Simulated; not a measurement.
A set of 12 reactions (redistribution), with CCSD(T)/CBS values in kJ/mol:

```csv
reaction,ΔE
`N#[C][In]([F])[Cl]` + `[SeH][SnH3]` → `[F][In]([Cl])[SeH]` + `N#[C][SnH3]`,-41.9
`N[SiH](F)CF` + `CB([SiH3])CCl` → `FC[SiH](F)CCl` + `CB(N)[SiH3]`,-55.3
`[NH2][Ga]([SH])[Cl]` + `BO[SiH3]` → `[SH][GaH][Cl]` + `BO[SiH2]N`,-26.8
`[F][Ga]([SiH3])[Cl]` + `C[CH]1[CH2][GeH2]1` → `[SiH3][GaH][Cl]` + `C[C]1(F)[CH2][GeH2]1`,179.4
`[CH3][SbH][CH2]O` + `[CH3][Al]([OH])[SiH3]` → `[CH3][SbH][OH]` + `[CH3][Al]([SiH3])[CH2]O`,126.8
`N#[C][SnH2][Cl]` + `CB(C)Cl` → `[CH3][SnH2][C]#N` + `CB(Cl)Cl`,11.2
`C=C[SiH2]N[SiH3]` + `COB(C)S` → `C[SiH2]N[SiH3]` + `C=COB(C)S`,-21.4
`[NH2][Ga]([SH])[Cl]` + `CNBCBr` → `C[NH][Ga]([SH])[Cl]` + `NBCBr`,0.1
`C[O][GaH][SH]` + `C1N[SiH2]1` → `C[O][GaH2]` + `SC1N[SiH2]1`,132.6
`O[Si](O)(F)N[SiH2]Cl` + `BC[SiH2]Cl` → `O[Si](O)(F)C[SiH2]Cl` + `BN[SiH2]Cl`,-58.6
`[AlH2][SiH]([SiH3])Cl` + `C[SiH](N)Cl` → `N[SiH]([SiH3])Cl` + `C[SiH]([AlH2])Cl`,19.2
`[SiH3][O][GaH][SH]` + `C[Si](F)(F)[SiH3]` → `[F][GaH][O][SiH3]` + `C[Si](F)([SiH3])S`,88.8
```

Isolated molecules relaxed with PBE0-D4/def2-TZVP; ΔE leaves out vibrations. CCSD(T)/CBS adds triple-zeta CCSD(T) − MP2 to the extrapolated MP2 energy (def2 sets, frozen cores). Functionals use def2-TZVPP. B3LYP here is the variant with VWN-RPA as its local correlation; programs differ in this. Elements past krypton have def2 core potentials. For Br, Ga, Ge, In, Sb, Se, Sn outer-core shells are correlated without core-valence functions, which leaves a few kJ/mol of doubt a bond. Scalar relativity is left out up to krypton. Each species was taken in one conformer, which may not be the lowest. Close contacts that the SMILES don't draw, and that count in the energies: Cl···B 2.32 Å in `CB([SiH3])CCl`.

Problem. Give the mean, mean absolute and largest difference (level minus CCSD(T)/CBS, kJ/mol) for: r2SCAN-D4, PBE0-D4, B3LYP-D4, PBE, PBE0, B3LYP, HF/def2-TZVPP, MP2/def2-TZVPP, SCS-MP2/def2-TZVPP, HF/def2-QZVPP, MP2/def2-QZVPP, HF/CBS(def2), MP2/CBS(def2), CCSD/CBS(def2). (Best estimate.)

Solution. The program gave:
| level | mean | mean absolute | largest |
| --- | --- | --- | --- |
| r2SCAN-D4 | -2.5 | 3.2 | -10.1 |
| PBE0-D4 | -3.8 | 4.1 | -11.6 |
| B3LYP-D4 | -3.1 | 3.9 | -9.2 |
| PBE | -6.3 | 6.3 | -14.8 |
| PBE0 | -3.9 | 4.2 | -11.0 |
| B3LYP | -3.3 | 4.2 | -8.8 |
| HF/def2-TZVPP | 2.8 | 5.2 | 18.4 |
| MP2/def2-TZVPP | 0.8 | 4.1 | 13.4 |
| SCS-MP2/def2-TZVPP | 0.6 | 2.9 | 9.3 |
| HF/def2-QZVPP | 2.7 | 5.6 | 19.8 |
| MP2/def2-QZVPP | 0.9 | 3.2 | 13.7 |
| HF/CBS(def2) | 2.7 | 5.7 | 20.0 |
| MP2/CBS(def2) | 1.1 | 2.8 | 13.0 |
| CCSD/CBS(def2) | 0.6 | 1.1 | 3.3 |

The largest T1 diagnostic in the set is 0.016, for `N#[C][In]([F])[Cl]` (customary mark 0.02).

CCSD(T)/CBS is a level of theory with its own doubt, and the functionals carry their triple-zeta basis error, so these figures describe this set and don't rank the functionals.

Wall-clock times of runs on species here (5 to 14 atoms): PBE0-D4/def2-TZVPP single point (47 runs), 1 to 14 s each on 2 to 4 threads, plus one NVIDIA H100 GPU for 2 of the runs; B3LYP-D4/def2-TZVPP single point (47 runs), 1.2 to 23 s each on 2 to 4 threads, plus one NVIDIA H100 GPU for 2 of the runs; MP2/def2-QZVPP single point (44 runs), 4.2 to 65 s each on 2 to 4 threads, plus one NVIDIA H100 GPU for 2 of the runs; CCSD(T)/def2-QZVPP single point (3 runs), 6.5 to 25 s each on one NVIDIA H100 GPU, with 2 threads; CCSD(T)/def2-TZVPP single point (47 runs), 3.7 s to 13 min each on 2 to 4 threads, plus one NVIDIA H100 GPU for 7 of the runs; PBE0-D4/def2-TZVP vibrational analysis (38 runs), 25 s to 6.8 min each on 2 to 4 threads, plus one NVIDIA H100 GPU for 3 of the runs. They ran on various AMD EPYC, Arm Neoverse and Intel Xeon processors (where recorded). Some hosts and some GPUs were shared, so the times are rough. The program was a development build.
